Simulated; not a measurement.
Reactions of CH5BFNO, SMILES `OCNBF`.

Program: an electronic-structure code. Geometries: PBE0-D4/def2-TZVP. ΔE: electronic, gas phase. CBS: MP2 limit from def2 TZ/QZ plus the TZ coupled-cluster correction, frozen cores. This one scheme is used for every species, atoms too. No spin–orbit coupling; open shells (•) take unrestricted orbitals. Spin–orbit coupling would lower the free atoms: a little for B, C, F, O. One conformer a species, not always the lowest. Close contacts that the SMILES don't draw, and that count in the energies: Cl···Al 2.60 Å in `[CH3][Al]([OH])[CH2]Cl`; Cl···Al 2.59 Å in `[OH][Al]([F])[CH2]Cl`.

```json
{"reaction": "`OCNBF` + `C1CO1` → `OCC1CO1` + `NBF`", "HF/CBS(def2) (kcal/mol)": "-7.7", "CCSD(T)/CBS(def2) (kcal/mol)": "-9.1"}
{"reaction": "`OCNBF` + HCl → `OCNBCl` + H–F", "HF/CBS(def2) (kcal/mol)": "15.8", "CCSD(T)/CBS(def2) (kcal/mol)": "9.9"}
{"reaction": "`OCNBF` + `NC=C=O` → `O=C=CNCO` + `NBF`", "HF/CBS(def2) (kcal/mol)": "0.5", "CCSD(T)/CBS(def2) (kcal/mol)": "0.2"}
{"reaction": "`OCNBF` + CH₄ → `CBNCO` + H–F", "HF/CBS(def2) (kcal/mol)": "36.2", "CCSD(T)/CBS(def2) (kcal/mol)": "29.4"}
{"reaction": "`OCNBF` + `[CH3][Al]([OH])[CH2]Cl` → `CBNCO` + `[OH][Al]([F])[CH2]Cl`", "HF/CBS(def2) (kcal/mol)": "-14.2", "CCSD(T)/CBS(def2) (kcal/mol)": "-15.2"}
{"reaction": "`OCNBF` → B• + C• + F• + 5 H• + N• + O•", "HF/CBS(def2) (kcal/mol)": "681.7", "CCSD(T)/CBS(def2) (kcal/mol)": "947.8"}
{"reaction": "`OCNBF` + `SCOBCl` → `FBOCS` + `OCNBCl`", "HF/CBS(def2) (kcal/mol)": "-1.9", "CCSD(T)/CBS(def2) (kcal/mol)": "-2.7"}
{"reaction": "`OCNBF` + `CC(=N)N` → `N=C(N)BF` + `CNCO`", "HF/CBS(def2) (kcal/mol)": "41.7", "CCSD(T)/CBS(def2) (kcal/mol)": "39.9"}
{"reaction": "`OCNBF` → `COB(N)F`", "HF/CBS(def2) (kcal/mol)": "-41.9", "CCSD(T)/CBS(def2) (kcal/mol)": "-39.1"}
```

Largest T1 diagnostic: 0.015, for `NC=C=O`.

Wall times of runs on species here (2 to 13 atoms): PBE0-D4/def2-TZVP relaxation (19 runs), 0.65 to 63 s each on 2 to 4 threads, plus one NVIDIA H100 GPU for one of the runs; PBE0-D4/def2-TZVP vibrational analysis (12 runs), 1.2 s to 5.4 min each on 2 to 4 threads. They ran on various AMD EPYC, Arm Neoverse and Intel Xeon processors (where recorded). Some hosts and some GPUs were shared with other jobs. The program was a development build.
